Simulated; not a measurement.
The mean radii <r> (bohr) of the occupied orbitals of an atom or ion are listed with their occupations. Method: Dirac Kohn-Sham, LDA (Slater exchange, Perdew-Wang correlation), spin-unpolarised, spherical densities, finite nucleus; Fermi nuclear charge, rms radius of each element as measured or else 0.836 A^(1/3) + 0.57 fm; computed with a radial shooting solver on a logarithmic mesh with Libxc functionals.

| orbital | occ. | <r> |
|---|---|---|
| 1s1/2 | 2 | 0.01241 |
| 2s1/2 | 2 | 0.05120 |
| 2p1/2 | 2 | 0.04102 |
| 2p3/2 | 4 | 0.05210 |
| 3s1/2 | 2 | 0.1337 |
| 3p1/2 | 2 | 0.1250 |
| 3p3/2 | 4 | 0.1448 |
| 3d3/2 | 4 | 0.1244 |
| 3d5/2 | 6 | 0.1301 |
| 4s1/2 | 2 | 0.2889 |
| 4p1/2 | 2 | 0.2859 |
| 4p3/2 | 4 | 0.3242 |
| 4d3/2 | 4 | 0.3184 |
| 4d5/2 | 6 | 0.3295 |
| 4f5/2 | 6 | 0.3132 |
| 4f7/2 | 8 | 0.3185 |
| 5s1/2 | 2 | 0.5895 |
| 5p1/2 | 2 | 0.6079 |
| 5p3/2 | 4 | 0.6884 |
| 5d3/2 | 4 | 0.7548 |
| 5d5/2 | 6 | 0.7822 |
| 6s1/2 | 2 | 1.274 |
| 6p1/2 | 2 | 1.398 |
| 6p3/2 | 4 | 1.615 |
| 5f5/2 | 6 | 1.073 |
| 5f7/2 | 2 | 1.099 |

Name the element and its charge. Open shells, if any, fill j = l - 1/2 first.

Answer. Z = 98, californium, charge +4: Cf4+ in [Rn] 5f8. The 1s radius gives Z: for a bare nucleus <r> = (2 gamma + 1)/(2Z) with gamma = sqrt(1 - (Z/c)^2), 0.01223 bohr for Z = 98, and screening makes it slightly larger (0.01241 here). The occupations add up to 94, and the charge is Z minus that.

Cost: the run behind this took 0.18 s of wall time on one thread (processor not recorded).
